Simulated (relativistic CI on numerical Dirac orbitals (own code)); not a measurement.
# Forbidden transitions in Rf LI

Computed by Dirac-Coulomb-Breit CI, orbitals from a KLI potential per configuration, model QED (radiative potential, 1s self-energy scaled to tabulated hydrogen-like ionisation energies), unscaled Slater integrals (own radial code, finite nucleus).

Configuration list (outside the closed core [Ar] 3d10 4p6): 4s²4d¹⁰4f⁸, 4s²4d⁹4f⁹, 4s²4d⁸4f¹⁰, 4s²4d¹⁰4f⁷5s, 4s²4d¹⁰4f⁶5s², 4s4d¹⁰4f⁹, 4s²4d¹⁰4f⁷6s, 4d¹⁰4f¹⁰, 4s²4d¹⁰4f⁷7s, 4s4d¹⁰4f⁷5s². Levels of other configurations are missing.

| λ vac (Å) | Lower | Upper | Type | A (s⁻¹) | gf | Branching (%) |
| --- | --- | --- | --- | --- | --- | --- |
| 383.71 | 4s²4d¹⁰4f⁸ ⁵G6 [1] | 4s²4d¹⁰4f⁸ ³H5 [16] | M1 | 7.93e+04 | 1.93e-05 | 51.4 |
| 396.93 | 4s²4d¹⁰4f⁸ ³P2 [3] | 4s²4d¹⁰4f⁸ ³F2 [26] | M1 | 1.12e+05 | 1.32e-05 | 90.2 |
| 405.82 | 4s²4d¹⁰4f⁸ ³F4 [2] | 4s²4d¹⁰4f⁸ ³H5 [16] | M1 | 7.38e+04 | 2.01e-05 | 47.9 |
| 407.31 | 4s²4d¹⁰4f⁸ ⁵G6 [1] | 4s²4d¹⁰4f⁸ ³G5 [13] | M1 | 1.03e+05 | 2.82e-05 | 95.3 |
| 445.77 | 4s²4d¹⁰4f⁸ ⁵G6 [1] | 4s²4d¹⁰4f⁸ ³I7 [11] | M1 | 7.78e+04 | 3.48e-05 | 98.5 |
| 451.84 | 4s²4d¹⁰4f⁸ ⁷F5 [5] | 4s²4d¹⁰4f⁸ ⁷F5 [37] | M1 | 1.85e+05 | 6.23e-05 | 54.3 |
| 466.67 | 4s²4d¹⁰4f⁸ ⁷F6 [6] | 4s²4d¹⁰4f⁸ ⁷F5 [37] | M1 | 8.85e+04 | 3.18e-05 | 26.0 |
| 477.12 | 4s²4d¹⁰4f⁸ ⁷F6 [6] | 4s²4d¹⁰4f⁸ ³H6 [36] | M1 | 2.38e+05 | 1.06e-04 | 86.4 |
| 477.94 | 4s²4d¹⁰4f⁸ ³P2 [3] | 4s²4d¹⁰4f⁸ ³F2 [18] | M1 | 7.85e+04 | 1.34e-05 | 98.8 |
| 495.20 | 4s²4d¹⁰4f⁸ ⁷F6 [6] | 4s²4d¹⁰4f⁸ ³I6 [33] | M1 | 1.58e+05 | 7.57e-05 | 94.9 |
| 508.74 | 4s²4d¹⁰4f⁸ ³F4 [2] | 4s²4d¹⁰4f⁸ ⁵D4 [8] | M1 | 1.88e+05 | 6.55e-05 | 99.9 |
| 509.82 | 4s²4d¹⁰4f⁸ ⁷F3 [7] | 4s²4d¹⁰4f⁸ ⁷F2 [34] | M1 | 3.43e+05 | 6.68e-05 | 76.3 |
| 517.50 | 4s²4d¹⁰4f⁸ ⁷F5 [5] | 4s²4d¹⁰4f⁸ ⁷F4 [31] | M1 | 2.99e+05 | 1.08e-04 | 76.0 |
| 552.21 | 4s²4d¹⁰4f⁸ ⁵D4 [8] | 4s²4d¹⁰4f⁸ ⁷F5 [37] | M1 | 6.34e+04 | 3.19e-05 | 18.6 |
| 563.15 | 4s²4d¹⁰4f⁸ ⁵G6 [1] | 4s²4d¹⁰4f⁸ ⁷F6 [6] | M1 | 2.06e+05 | 1.28e-04 | 100.0 |
| 563.48 | 4s²4d¹⁰4f⁸ ⁷F3 [7] | 4s²4d¹⁰4f⁸ ⁷F4 [31] | M1 | 9.09e+04 | 3.90e-05 | 23.2 |
| 581.05 | 4s²4d¹⁰4f⁸ ³F4 [2] | 4s²4d¹⁰4f⁸ ⁷F3 [7] | M1 | 1.84e+05 | 6.51e-05 | 85.5 |
| 586.39 | 4s²4d¹⁰4f⁸ ⁵G6 [1] | 4s²4d¹⁰4f⁸ ⁷F5 [5] | M1 | 1.19e+05 | 6.76e-05 | 71.2 |
| 639.66 | 4s²4d¹⁰4f⁸ ³F4 [2] | 4s²4d¹⁰4f⁸ ⁷F5 [5] | M1 | 4.82e+04 | 3.25e-05 | 28.8 |
| 657.70 | 4s²4d¹⁰4f⁸ ³P2 [3] | 4s²4d¹⁰4f⁸ ⁵D1 [9] | M1 | 1.67e+05 | 3.25e-05 | 93.1 |

Terms are leading LS components. Brackets give the number of a level in order of energy, since labels repeat. The list gives strong lines, with weight on those to low levels, among the lowest 400 of 9810 levels, so that lines to higher ones, which can be the strongest, are missing. Levels whose partners in the same complex of configurations lie outside the list can be far off, and so can their lines. Rates are taken at the computed energies, electric ones in the length gauge.

At this charge energies of transitions that change n are usually good to better than 1 %, and those within a shell (Δn = 0) to a few per cent.

LS names give the leading component of a level, which can be under half, so a name can repeat, a term be missing and a line seem to break the LS rules.

Timing: the calculation behind this took 23 s of wall time on one thread (processor not recorded).
